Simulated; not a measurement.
I, configuration [Kr] 4d10 5s2 5p5 (the NIST ground configuration). Calculated with a radial shooting solver on a logarithmic mesh with Libxc functionals: scalar-relativistic Kohn-Sham, RPBE, spin-polarised, spherical densities, finite nucleus; open shells are filled with parallel spins first (spin-orbit coupling, left out, can overturn this in heavy ions); Fermi nuclear charge, rms radius 4.75 fm.

Normalised radial functions P(r) = r R(r), r in bohr:

r	4p down	5s down	5p down
0.001688	0.0031	0.0366	0.0009
0.002251	0.0052	0.0462	0.0016
0.003003	0.0086	0.0576	0.0026
0.004005	0.0142	0.0708	0.0043
0.005342	0.0235	0.0851	0.0070
0.007124	0.0383	0.0992	0.0115
0.009502	0.0619	0.1107	0.0186
0.01267	0.0982	0.1153	0.0295
0.0169	0.1517	0.1074	0.0455
0.02255	0.2256	0.0801	0.0677
0.03007	0.3177	0.0282	0.0953
0.04011	0.4140	-0.0468	0.1240
0.05349	0.4796	-0.1293	0.1433
0.07135	0.4556	-0.1838	0.1354
0.09592	0.2691	-0.1599	0.0784
0.1279	-0.0871	-0.0296	-0.0294
0.1706	-0.5058	0.1618	-0.1538
0.2276	-0.7279	0.2770	-0.2139
0.3035	-0.4841	0.1683	-0.1270
0.4049	0.2257	-0.1471	0.0973
0.54	0.9942	-0.4059	0.3039
0.7202	1.3013	-0.3043	0.2887
0.9606	1.0247	0.1585	-0.0015
1.281	0.5252	0.6425	-0.3960
1.709	0.1731	0.8265	-0.6645
2.279	0.0343	0.6732	-0.6924
3.04	0.0036	0.3753	-0.5223
4.054	0.0002	0.1421	-0.2964
5.407	0.0000	0.0357	-0.1293
7.212	0.0000	0.0052	-0.0389

4p down: eigenvalue -127.54 eV, 2 radial nodes at r = 0.120, 0.374 bohr, <r> = 0.792 bohr, 90 % of the charge inside 1.16 bohr. 5s down: eigenvalue -16.994 eV, 4 radial nodes at r = 0.0338, 0.134, 0.358, 0.882 bohr, <r> = 1.97 bohr, 90 % of the charge inside 2.88 bohr. 5p down: eigenvalue -6.697 eV, 3 radial nodes at r = 0.119, 0.362, 0.959 bohr, <r> = 2.49 bohr, 90 % of the charge inside 3.78 bohr.

Cost: the run behind this took 0.22 s of wall time on one thread (processor not recorded).
